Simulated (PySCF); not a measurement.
## Pm(CH3)3: from a saddle point downhill

PySCF 2.14.0, RKS PBE0, Pm lcecp-1-SVP with ECP50, C def2-SVP, H def2-SVP; non-relativistic Hamiltonian with scalar-relativistic core potentials where named; density fitting; no spin-orbit coupling. Relaxed within the symmetry of its start, the geometry (C3h) is

```xyz
13

Pm    0.0000    0.0000    0.0000
C     2.4525   -0.0188    0.0000
H     2.8756    0.5124   -0.8784
H     2.8756    0.5124    0.8784
H     2.9184   -1.0239    0.0000
C    -1.2100    2.1333    0.0000
H    -1.8815    2.2342   -0.8784
H    -1.8815    2.2342    0.8784
H    -0.5724    3.0394    0.0000
C    -1.2425   -2.1146    0.0000
H    -0.9941   -2.7465   -0.8784
H    -0.9941   -2.7465    0.8784
H    -2.3460   -2.0154    0.0000
```

and its lowest harmonic modes are -94, -40, -40, -33, 100, 100 cm⁻¹ (negative: unstable). It was moved along the lowest mode and relaxed again, within the group C3 that the move left.

Task: Where does it end, and how much lower?

Result: In C3, 0.172 eV lower, after 17 steps:
```xyz
13

Pm    0.0000    0.0000   -0.8767
C     2.2439    0.0022    0.0369
H     3.0373    0.2759   -0.6873
H     2.3239    0.7278    0.8697
H     2.5227   -0.9863    0.4513
C    -1.1238    1.9422    0.0369
H    -1.7576    2.4925   -0.6873
H    -1.7923    1.6486    0.8697
H    -0.4072    2.6779    0.4513
C    -1.1201   -1.9443    0.0369
H    -1.2797   -2.7684   -0.6873
H    -0.5316   -2.3765    0.8697
H    -2.1156   -1.6916    0.4513
```

Task: How do the contacts change?

Result: 
```
      contact  saddle (Å)  end (Å)
 Pm1–C2 (CH3)       2.453    2.423
 Pm1–C6 (CH3)       2.453    2.423
Pm1–C10 (CH3)       2.453    2.423
```


Task: Is the end a minimum?

Result: Yes, as far as the noise of the softest modes lets one tell (those above −25 cm⁻¹ count as noise); lowest modes 54, 59, 59, 84, 103, 103 cm⁻¹.

An lcecp potential fixes the number of 4f electrons, so in runs with it no electron can move into or out of that shell.

State: singlet in the valence, with the 4f electrons in the core potential.

Run times: 4 timed runs behind this (inputs of 13 atoms) took 89 s to 3.8 min of wall time each, on 2 threads of Arm Neoverse V1. The hosts were shared with other jobs.
